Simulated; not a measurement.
All-electron atom: Cu in [Ne] 3s2 3p4 3d10 4s1 4f2 (not the ground configuration).

Method: Dirac Kohn-Sham, LDA (Slater exchange, Perdew-Wang correlation), spin-unpolarised, spherical densities, finite nucleus; open shells fill j = l - 1/2 first; Fermi nuclear charge, rms radius 3.8823 fm; computed with a radial shooting solver on a logarithmic mesh with Libxc functionals.

Energy parts (eV):
total: -44791.706
kinetic: 45552.822
electron-nucleus: -107305.391
Hartree: 18693.082
exchange-correlation: -1732.219

Orbitals (lengths in bohr, moments of r in powers of bohr; <r^-3> diverges for s and p1/2; r(90%) holds 90 % of the orbital's charge):
orbital  occ.  eigenvalue (eV)  r(90%)    <r^-3>  small-component weight
1s1/2       2        -8869.864  0.0932         -                1.09e-02
2s1/2       2        -1092.215   0.365         -                2.07e-03
2p1/2       2        -962.8417   0.335         -                2.06e-03
2p3/2       4        -942.3091   0.339     686.4                2.02e-03
3s1/2       2        -143.7483    1.06         -                4.66e-04
3p1/2       2        -103.1294    1.12         -                4.22e-04
3p3/2       2        -100.4441    1.14     90.42                4.13e-04
3d3/2       4         -32.7764    1.46     9.290                2.96e-04
3d5/2       6         -32.4444    1.47     9.077                2.94e-04
4s1/2       1         -19.5278    3.20         -                6.42e-05
4p1/2       0         -12.0242    3.89         -                4.59e-05
4p3/2       0         -11.8197    3.93     6.942                4.51e-05
5s1/2       0          -4.3870    8.16         -                1.34e-05
4d3/2       0          -3.3841    7.37    0.3326                1.69e-05
4d5/2       0          -3.3724    7.39    0.3278                1.69e-05
4f5/2       2          -0.6334    15.8  0.002159                2.48e-06
4f7/2       0          -0.6334    15.8  0.002158                2.48e-06

The highest occupied level is 4f5/2 at -0.633 eV. The configuration is held as typed, so some empty levels lie below it. The electron density at the nucleus is 2.21e+04 e/bohr^3.

The run behind this needed 0.1 s (wall time) on one thread (processor not recorded).
